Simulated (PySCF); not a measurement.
PySCF input (M06-2X/def2-TZVPD):

```python
from pyscf import gto, scf, dft

mol = gto.M(
    atom='''
    O     1.28596004   -0.09783651   -0.16363016
    S    -0.17656246    0.01343296    0.02246644
    F    -0.28649143    1.89015734   -0.05178868
    F    -0.54269534   -1.82707238    0.15729737
    ''',
    basis='def2-tzvpd',
    charge=-1,
    spin=1,
    verbose=4,
)

mf = dft.UKS(mol, xc='m062x').density_fit(auxbasis='def2-universal-jkfit')
mf.grids.level = 4
mf.conv_tol = 1e-9
mf.max_cycle = 100
mf.max_memory = 1500
mf.kernel()
if not mf.converged:
    mf = mf.newton()
    mf.kernel(mf.make_rdm1())
for _ in range(2):
    mo, _, stable, _ = mf.stability(return_status=True)
    if stable:
        break
    mf.kernel(mf.make_rdm1(mo, mf.mo_occ))
mf.analyze()
```

Output:

```
PySCF version 2.14.0

[INPUT] verbose = 4
[INPUT] num. atoms = 4
[INPUT] num. electrons = 43
[INPUT] charge = -1
[INPUT] spin (= nelec alpha-beta = 2S) = 1
[INPUT] symmetry False subgroup None
[INPUT] Mole.unit = angstrom
[INPUT] Symbol           X                Y                Z      unit          X                Y                Z       unit  Magmom
[INPUT]  1 O      1.285960040000  -0.097836510000  -0.163630160000 AA    2.430112282735  -0.184884208883  -0.309216188119 Bohr   0.0
[INPUT]  2 S     -0.176562460000   0.013432960000   0.022466440000 AA   -0.333654693279   0.025384615442   0.042455418594 Bohr   0.0
[INPUT]  3 F     -0.286491430000   1.890157340000  -0.051788680000 AA   -0.541390339735   3.571879704936  -0.097866421553 Bohr   0.0
[INPUT]  4 F     -0.542695340000  -1.827072380000   0.157297370000 AA   -1.025545561678  -3.452666407957   0.297248949414 Bohr   0.0

nuclear repulsion = 168.337384393668
number of shells = 58
number of NR pGTOs = 237
number of NR cGTOs = 166
basis = def2-tzvpd
ecp = {}

******** <class 'pyscf.df.df_jk.DFUKS'> ********
method = DFUKS
initial guess = minao
damping factor = 0
level_shift factor = 0
DIIS = <class 'pyscf.scf.diis.CDIIS'>
diis_start_cycle = 1
diis_space = 8
diis_damp = 0
SCF conv_tol = 1e-09
SCF conv_tol_grad = None
SCF max_cycles = 100
direct_scf = False
number electrons alpha = 22  beta = 21
XC library pyscf.dft.libxc version 7.1.2
    S. Lehtola, C. Steigemann, M. J. T. Oliveira, and M. A. L. Marques,  SoftwareX 7, 1–5 (2018)
XC functionals = m062x
    Y. Zhao and D. G. Truhlar,  Theor. Chem. Acc. 120, 215 (2008)
    Y. Zhao and D. G. Truhlar,  Theor. Chem. Acc. 120, 215 (2008)
radial grids:
    Treutler-Ahlrichs [JCP 102, 346 (1995); DOI:10.1063/1.469408] (M4) radial grids

becke partition: Becke, JCP 88, 2547 (1988); DOI:10.1063/1.454033
pruning grids: <function nwchem_prune>
grids dens level: 4
symmetrized grids: False
atomic radii adjust function: <function treutler_atomic_radii_adjust>
small_rho_cutoff = 0
Set gradient conv threshold to 3.16228e-05
tot grids = 114624
******** <class 'pyscf.df.df.DF'> ********
auxbasis = def2-universal-jkfit
init E= -673.139577477662
  alpha nocc = 22  HOMO = -0.209037179975354  LUMO = -0.0414478225878697
  beta  nocc = 21  HOMO = -0.396282059787616  LUMO = -0.209037179975347

WARN: HOMO -0.209037179975354 >= LUMO -0.209037179975347

[...]
  beta  nocc = 21  HOMO = -0.172000309074212  LUMO = 0.115959223776403
  HOMO = -0.0979313676535  LUMO = 0.115959223776  gap/eV = 5.82026
Extra cycle  E= -673.151526799153  delta_E= -1.04e-10  |g|= 1.13e-05  |ddm|= 1.75e-05
converged SCF energy = -673.151526799153  <S^2> = 0.75610647  2S+1 = 2.0060972
uhf_internal: lowest eigs of H = [0.27595704 0.33325014 0.33504515]
<class 'pyscf.df.df_jk.DFUKS'> wavefunction is stable in the internal stability analysis
**** SCF Summaries ****
Total Energy =                        -673.151526799152975
Nuclear Repulsion Energy =             168.337384393668088
One-electron Energy =                -1277.527614308881084
Two-electron Energy =                  436.038703116059992
Two-electron Coulomb Energy =          491.339095945253916
DFT Exchange-Correlation Energy =      -55.300392829193910
HOMO-LUMO gap [eV] =                     5.820259449444086
**** MO energy ****
                             alpha | beta                alpha | beta
MO #1   energy= -89.8535023050154  | -89.8470657046895  occ= 1 | 1
MO #2   energy= -24.9796262751503  | -24.9786728365328  occ= 1 | 1
MO #3   energy= -24.9796240499708  | -24.9786707466066  occ= 1 | 1
MO #4   energy= -19.4648519593789  | -19.4569982091413  occ= 1 | 1
MO #5   energy= -8.19124372797196  | -8.18900325780061  occ= 1 | 1
MO #6   energy= -6.11339547424697  | -6.10897414140711  occ= 1 | 1
MO #7   energy= -6.11113650742031  | -6.10484993156193  occ= 1 | 1
MO #8   energy= -6.10661906781849  | -6.09491175466649  occ= 1 | 1
MO #9   energy= -1.06071012813916  | -1.0548893177337   occ= 1 | 1
MO #10  energy= -1.04479143730566  | -1.04213295553559  occ= 1 | 1
MO #11  energy= -0.980887258469707 | -0.960611115375087 occ= 1 | 1
MO #12  energy= -0.572146459198983 | -0.538109986758279 occ= 1 | 1
MO #13  energy= -0.381617484243253 | -0.375430384880328 occ= 1 | 1
MO #14  energy= -0.347299621005681 | -0.328630244884128 occ= 1 | 1
MO #15  energy= -0.342268305118445 | -0.298481469692444 occ= 1 | 1
MO #16  energy= -0.276623870764705 | -0.274295566230975 occ= 1 | 1
MO #17  energy= -0.268191574589068 | -0.258604684616609 occ= 1 | 1
MO #18  energy= -0.259665784377248 | -0.256130905598554 occ= 1 | 1
MO #19  energy= -0.25921397146432  | -0.219685562352785 occ= 1 | 1
MO #20  energy= -0.209872820694097 | -0.201228628890729 occ= 1 | 1
MO #21  energy= -0.182673427278119 | -0.172000309074212 occ= 1 | 1
MO #22  energy= -0.0979313676534588 | 0.115959223776403  occ= 1 | 0
MO #23  energy= 0.148513812567624  | 0.150502618782474  occ= 0 | 0
MO #24  energy= 0.159341798215223  | 0.161396060838818  occ= 0 | 0
MO #25  energy= 0.160646881694891  | 0.163384296489579  occ= 0 | 0
MO #26  energy= 0.165182132165356  | 0.166111274376856  occ= 0 | 0
MO #27  energy= 0.215470165920611  | 0.215885408263555  occ= 0 | 0
MO #28  energy= 0.237760415966998  | 0.239632387301089  occ= 0 | 0
MO #29  energy= 0.249769600657547  | 0.255466234390626  occ= 0 | 0
MO #30  energy= 0.254928614704747  | 0.255895351558344  occ= 0 | 0
MO #31  energy= 0.262277438425568  | 0.263294412089398  occ= 0 | 0
MO #32  energy= 0.268555482216776  | 0.272643119916554  occ= 0 | 0
MO #33  energy= 0.277246071561345  | 0.279166342210107  occ= 0 | 0
MO #34  energy= 0.290857998042958  | 0.29074550872124   occ= 0 | 0
MO #35  energy= 0.310677917583555  | 0.311611946680538  occ= 0 | 0
MO #36  energy= 0.32446286820432   | 0.326549516895977  occ= 0 | 0
MO #37  energy= 0.328053342284584  | 0.332306772829739  occ= 0 | 0
MO #38  energy= 0.403827115629816  | 0.39362931826441   occ= 0 | 0
MO #39  energy= 0.409710394757409  | 0.407794922547403  occ= 0 | 0
MO #40  energy= 0.43407492006309   | 0.434057209834517  occ= 0 | 0
MO #41  energy= 0.437459550397729  | 0.435171276811527  occ= 0 | 0
MO #42  energy= 0.454416667418055  | 0.452606164589972  occ= 0 | 0
MO #43  energy= 0.456207010216719  | 0.453880183060262  occ= 0 | 0
MO #44  energy= 0.510101865713329  | 0.506952170283259  occ= 0 | 0
MO #45  energy= 0.512083888871352  | 0.508332355305794  occ= 0 | 0
MO #46  energy= 0.574378096457709  | 0.56795017907229   occ= 0 | 0
MO #47  energy= 0.590731470116553  | 0.585173842403043  occ= 0 | 0
MO #48  energy= 0.613011480836626  | 0.604698183010609  occ= 0 | 0
MO #49  energy= 0.625991619486497  | 0.626650850742376  occ= 0 | 0
MO #50  energy= 0.657521955937319  | 0.664626272648054  occ= 0 | 0
MO #51  energy= 0.678775662621402  | 0.676907396586018  occ= 0 | 0
MO #52  energy= 0.681679254792734  | 0.685476233163458  occ= 0 | 0
MO #53  energy= 0.687299114894695  | 0.688821112295921  occ= 0 | 0
MO #54  energy= 0.703110476669116  | 0.700225790806279  occ= 0 | 0
MO #55  energy= 0.733182824178416  | 0.734300777661608  occ= 0 | 0
MO #56  energy= 0.776744804504773  | 0.784673097581584  occ= 0 | 0
MO #57  energy= 0.791149245282806  | 0.792592723526183  occ= 0 | 0
MO #58  energy= 0.803988660511452  | 0.815730004195407  occ= 0 | 0
MO #59  energy= 0.815195098537667  | 0.815804098712639  occ= 0 | 0
MO #60  energy= 0.826795128745012  | 0.831021095237953  occ= 0 | 0
MO #61  energy= 0.843776780458962  | 0.84368531633311   occ= 0 | 0
MO #62  energy= 0.881462982371376  | 0.882548753550761  occ= 0 | 0
MO #63  energy= 0.890118248009665  | 0.888050801686272  occ= 0 | 0
MO #64  energy= 0.900778853792387  | 0.904454727484185  occ= 0 | 0
MO #65  energy= 0.918600519259108  | 0.919070573615212  occ= 0 | 0
MO #66  energy= 0.927582399156233  | 0.929772508330594  occ= 0 | 0
MO #67  energy= 0.962057145415702  | 0.958892997570389  occ= 0 | 0
MO #68  energy= 1.00299331048998   | 1.00193018561619   occ= 0 | 0
MO #69  energy= 1.00568697299446   | 1.00750143746749   occ= 0 | 0
MO #70  energy= 1.02593277111774   | 1.02778801418101   occ= 0 | 0
MO #71  energy= 1.07512140231746   | 1.07807158132716   occ= 0 | 0
MO #72  energy= 1.09215743313739   | 1.10111024030941   occ= 0 | 0
MO #73  energy= 1.12998564822734   | 1.13211388844593   occ= 0 | 0
MO #74  energy= 1.202020440695     | 1.20540412654075   occ= 0 | 0
MO #75  energy= 1.23800733328408   | 1.2381324183447    occ= 0 | 0
MO #76  energy= 1.25677426095772   | 1.25909918206753   occ= 0 | 0
MO #77  energy= 1.26306298249442   | 1.26474859067148   occ= 0 | 0
MO #78  energy= 1.32388096619568   | 1.32557246326696   occ= 0 | 0
MO #79  energy= 1.33230451847468   | 1.33109732299619   occ= 0 | 0
MO #80  energy= 1.52462845283566   | 1.53202085705904   occ= 0 | 0
MO #81  energy= 1.58063080292923   | 1.57933639118358   occ= 0 | 0
MO #82  energy= 1.71104074992666   | 1.73235866093706   occ= 0 | 0
MO #83  energy= 1.76185156592178   | 1.7763653739163    occ= 0 | 0
MO #84  energy= 1.80219892979266   | 1.81656763016802   occ= 0 | 0
MO #85  energy= 1.81204811100653   | 1.8279291273952    occ= 0 | 0
MO #86  energy= 1.83459198195073   | 1.84065106371918   occ= 0 | 0
MO #87  energy= 1.94810336786533   | 1.96739727979957   occ= 0 | 0
MO #88  energy= 1.95649236645731   | 1.98161295370514   occ= 0 | 0
MO #89  energy= 1.96499181938759   | 1.9922325986717    occ= 0 | 0
MO #90  energy= 1.99931204427234   | 2.01518610084022   occ= 0 | 0
MO #91  energy= 2.03447972725676   | 2.07736173628108   occ= 0 | 0
MO #92  energy= 2.07300929181678   | 2.0852541982065    occ= 0 | 0
MO #93  energy= 2.12692867835386   | 2.13371979937408   occ= 0 | 0
MO #94  energy= 2.14059819881114   | 2.15734152590573   occ= 0 | 0
MO #95  energy= 2.23164118586007   | 2.23981138106794   occ= 0 | 0
MO #96  energy= 2.29902554316186   | 2.306895531104     occ= 0 | 0
MO #97  energy= 2.30383407684755   | 2.3117114611298    occ= 0 | 0
MO #98  energy= 2.50574465591349   | 2.50943167950149   occ= 0 | 0
MO #99  energy= 2.52675710783291   | 2.53148339963442   occ= 0 | 0
MO #100 energy= 2.53400776606778   | 2.5457119096297    occ= 0 | 0
MO #101 energy= 2.54470303163333   | 2.54968786467416   occ= 0 | 0
MO #102 energy= 2.574567923195     | 2.58262458878081   occ= 0 | 0
MO #103 energy= 2.58273475689191   | 2.58461305096516   occ= 0 | 0
MO #104 energy= 2.58937133749077   | 2.5908046837292    occ= 0 | 0
```
